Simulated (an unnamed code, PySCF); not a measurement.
The unnamed-code input:
Unnamed-code input:
```yaml
crystal:
  periodic: [false, false, false]
  atoms:
    - {symbol: Br, position_ang: [-0.00000000, -0.00000000, -1.74081997]}
    - {symbol: B, position_ang: [0.00000000, 0.00000000, 0.00000000]}
    - {symbol: Br, position_ang: [0.00000000, 0.00000000, 1.74081997]}
basis:
  gaussian:
    orbitals: STO-3G
hamiltonian:
  xc: pbe
total_charge: 1
accuracy: high
```

Task: Write the same job for PySCF.

Result: Several could match; the one computed here: 
```python
from pyscf import gto, scf, dft

mol = gto.Mole()
mol.atom = '''
    Br   -0.00000000   -0.00000000   -1.74081997
    B     0.00000000    0.00000000    0.00000000
    Br    0.00000000    0.00000000    1.74081997
'''
mol.basis = 'sto-3g'
mol.charge = 1
mol.verbose = 4
mol.build()

mf = dft.RKS(mol)
mf.xc = 'pbe'
mf.grids.atom_grid = (99, 590)
mf.grids.prune = None
mf.kernel()
```

Both were run: the unnamed code gave -5115.466264 Eh and PySCF -5115.466266 Eh, 0.002 mEh apart.
